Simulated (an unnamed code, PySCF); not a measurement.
Energy difference R1 + R2 → P1, each structure at its B3LYP-D3(BJ)/def2-TZVP stationary point, reached from a drawn start (curvature not checked).
P1, H6OSi (SMILES O.[SiH4]) (charge 0, multiplicity 1, Z-matrix in Å and degrees):
```
Si
H 1 1.4762
H 1 1.4794 2 110.98
H 1 1.4803 2 110.75 3 122.65
H 1 1.4848 2 108.82 4 118.50
O 3 2.9908 1 81.26 2 62.18
H 6 0.9630 3 75.93 1 158.55
H 6 0.9631 7 105.41 3 118.03
```
R1: SiH4 (SMILES [SiH4]), charge 0, multiplicity 1.
R2: H2O (SMILES O), charge 0, multiplicity 1.

P less R. No zero-point or thermal terms. One arrangement of each flexible species, with no search for the lowest. No counterpoise correction.

Correlated levels freeze the cores. CBS(a, b) extrapolates the correlation energy as X⁻³ and adds the Hartree–Fock energy of set b.

Codes used: unnamed code (Gaussian orbitals); PySCF for M06-2X and the D3/D4 terms. Each number belongs to the level named beside it.

| level | reaction energy (kJ/mol) |
|---|---|
| SVWN5/def2-TZVPPD | -13.1 |
| BLYP-D4/def2-TZVPPD | -4.7 |
| r2SCAN/def2-TZVPPD | -6.3 |
| PBE0/def2-TZVPPD | -3.9 |
| M06-2X/def2-TZVPPD | -8.3 |
| CAM-B3LYP/def2-TZVPPD | -3.7 |
| B2PLYP-D4/def2-TZVPPD | -5.5 |
| CCSD(T)/aug-cc-pV(T+d)Z | -7.3 |
| CCSD(T)/CBS(aug-cc-pV(T+d)Z, aug-cc-pV(Q+d)Z) | (withheld) |

What belongs in the gaps?


- CCSD(T)/CBS(aug-cc-pV(T+d)Z, aug-cc-pV(Q+d)Z), reaction energy (kJ/mol): -6.6

The unnamed code is an electronic-structure program.
